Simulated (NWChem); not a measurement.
System: AlNH3F3; SMILES of its parts N.[F][Al]([F])[F]

Input file for NWChem:

```
start job
memory heap 200 mb stack 900 mb global 1100 mb
geometry units angstroms noautosym nocenter noautoz
  Al     0.000000     0.000000     0.273042
  F     -0.381212     1.611466     0.570667
  F      1.586177    -0.475593     0.570667
  F     -1.204964    -1.135873     0.570667
  N      0.000000     0.000000    -1.747497
  H     -0.702624    -0.659324    -2.111923
  H      0.922304    -0.278828    -2.111923
  H     -0.219680     0.938152    -2.111923
end
basis spherical
  Al library def2-svp
  F library def2-svp
  N library def2-svp
  H library def2-svp
end
dft
  xc pbe0
  iterations 150
end
property
  efieldgrad
end
task dft property
```

All runs use the structure optimised with PBE-D3(BJ)/def2-SVP.

Vzz is the largest principal value of the second derivative of the potential at the nucleus (NWChem prints the opposite sign); η is the asymmetry. Non-relativistic.

Atoms are numbered as in the input.

Task: Predict the main results of this run. (PBE0/def2-SVP.) Quantities: Vzz Al1 (a.u.); η Al1; Vzz N5 (a.u.); η N5.

Result: 
```json
{
  "Vzz Al1 (a.u.)": "0.444",
  "η Al1": "0.00",
  "Vzz N5 (a.u.)": "-0.618",
  "η N5": "0.00"
}
```
